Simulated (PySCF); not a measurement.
This PySCF input asks for the NMR shieldings of `[SiH2](NCC)[GeH3]`, C₂H₁₁GeNSi; the geometry comes from GFN2-xTB.

```python
import basis_set_exchange as bse
import numpy as np
from pyscf import gto, dft
from pyscf.prop import nmr

atoms = """
C    -2.082008   -0.285768    0.494700
C    -1.097108   -0.551804   -0.640848
N    -0.371553    0.623277   -1.060260
Si    0.973769    1.263828   -0.205667
Ge    2.272606   -0.538776    0.496163
H    -2.606317   -1.199283    0.762870
H    -1.549869    0.083987    1.368487
H    -2.814683    0.461035    0.194614
H    -0.361034   -1.295621   -0.315538
H    -1.633124   -0.963085   -1.503460
H    -0.980230    1.291476   -1.509717
H     1.649299    2.116491   -1.184930
H     0.649131    2.100722    0.967191
H     2.513351   -1.642823   -0.493080
H     3.663440   -0.165324    0.918636
H     1.766734   -1.289387    1.699428
"""
names = dict.fromkeys(["C", "N", "Si", "Ge", "H"], "pcSseg-1")
basis = {el: gto.basis.parse(bse.get_basis(n, elements=[el], fmt="nwchem")) for el, n in names.items()}
mol = gto.M(atom=atoms, basis=basis, charge=0, verbose=0)
mf = dft.RKS(mol, xc="PBE0")
mf.grids.level = 2
mf.grids.alignment = dft.numint.BLKSIZE   # the property module wants whole blocks of grid points
mf.conv_tol = 1e-9
mf.kernel()

calc = nmr.RKS(mf)   # GIAO
C = mf.mo_coeff
Co = C[:, mf.mo_occ > 0]
resp = mf.gen_response(singlet=True, hermi=2)
def vind(x):   # induced exchange potential for any number of trial vectors
    d = np.einsum("pi,xij,qj->xpq", C, 2 * x.reshape(-1, C.shape[1], Co.shape[1]), Co, optimize=True)
    return np.einsum("xpq,pi,qj->xij", resp(d - d.transpose(0, 2, 1)), C, Co, optimize=True).ravel()
mo1, _ = nmr.rhf.solve_mo1(calc, with_cphf=vind)
sigma = calc.kernel(mo1)
for i, s in enumerate(sigma):   # ppm
    w = np.linalg.eigvalsh((s + s.T) / 2)
    print("%2d %-2s iso %8.1f  s11 %8.1f  s22 %8.1f  s33 %8.1f" % (i, mol.atom_pure_symbol(i), w.mean(), *w))
```

Problem. What does it print?

Solution. 
```
 0 C  iso    164.5  s11    147.4  s22    161.1  s33    185.1
 1 C  iso    141.1  s11    120.8  s22    136.8  s33    165.7
 2 N  iso    237.3  s11    198.1  s22    234.6  s33    279.1
 3 Si iso    396.1  s11    329.5  s22    378.8  s33    479.9
 4 Ge iso   1727.8  s11   1690.6  s22   1734.6  s33   1758.2
 5 H  iso     30.7  s11     26.5  s22     27.5  s33     38.0
 6 H  iso     30.5  s11     26.3  s22     30.9  s33     34.2
 7 H  iso     30.8  s11     27.3  s22     28.6  s33     36.5
 8 H  iso     29.1  s11     24.0  s22     30.4  s33     32.8
 9 H  iso     28.5  s11     22.9  s22     27.6  s33     35.0
10 H  iso     31.8  s11     22.4  s22     30.4  s33     42.5
11 H  iso     26.7  s11     22.8  s22     25.0  s33     32.3
12 H  iso     26.3  s11     22.0  s22     24.8  s33     32.1
13 H  iso     28.5  s11     21.8  s22     23.2  s33     40.5
14 H  iso     28.8  s11     22.4  s22     22.5  s33     41.4
15 H  iso     28.5  s11     21.8  s22     23.7  s33     39.8
```

These numbers come from an equivalent density-fitted implementation of the same equations, which agrees with the script to about 0.01 ppm for H and up to a few tenths of a ppm for heavy atoms, so last digits may differ.

Relativistic effects, spin–orbit coupling among them, are left out; they matter for Ge and for the light atoms bonded to it.

Size and cost of the density-fitted run: 171 basis functions, 75 s wall time on 1 thread of an Intel Xeon, shared host; peak memory 0.85 GiB.
